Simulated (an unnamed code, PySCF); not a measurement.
Lewis adduct: BFH2 (SMILES BF) (first 4 atoms) with H2O (SMILES O); geometry from B3LYP-D3(BJ)/def2-TZVP, rigid monomers moved along the line of their centres of mass till B1···O5 is 3.16 Å.
(charge 0, multiplicity 1):
```csv
atom,x (Å),y (Å),z (Å)
B,-0.3208,0.5431,1.3224
F,-0.5859,-0.6921,0.7760
H,0.7139,1.0478,0.9814
H,-1.2811,1.2327,1.5314
O,0.4890,0.2491,4.3593
H,1.2338,-0.3683,4.3332
H,-0.2590,-0.2288,4.7449
```

Counterpoise-corrected where a basis set is named; no monomer relaxation.

Cores are frozen in the correlated methods. CBS: X⁻³ extrapolation of the correlation energy, Hartree–Fock from the larger set.

The values were computed with the unnamed code (Gaussian orbitals); PySCF for the dispersion terms.

PBE/def2-TZVPPD gives -3.38 kcal/mol for the interaction energy.

Q: Where do these levels fall relative to PBE: PBE-D3(BJ)/def2-TZVPPD, r2SCAN/def2-TZVPPD, B3LYP/def2-TZVPPD, wB97M-V/def2-TZVPPD, MP2/CBS(aug-cc-pVDZ, aug-cc-pVTZ), CCSD(T)/CBS(aug-cc-pVDZ, aug-cc-pVTZ).

A: PBE-D3(BJ)/def2-TZVPPD -0.41; r2SCAN/def2-TZVPPD -0.32; B3LYP/def2-TZVPPD 0.46; wB97M-V/def2-TZVPPD -0.19; MP2/CBS(aug-cc-pVDZ, aug-cc-pVTZ) -0.12; CCSD(T)/CBS(aug-cc-pVDZ, aug-cc-pVTZ) -0.14 kcal/mol. 1 of 6 lie above PBE; the widest gap is to B3LYP/def2-TZVPPD.

The unnamed code is a program for electronic structure.
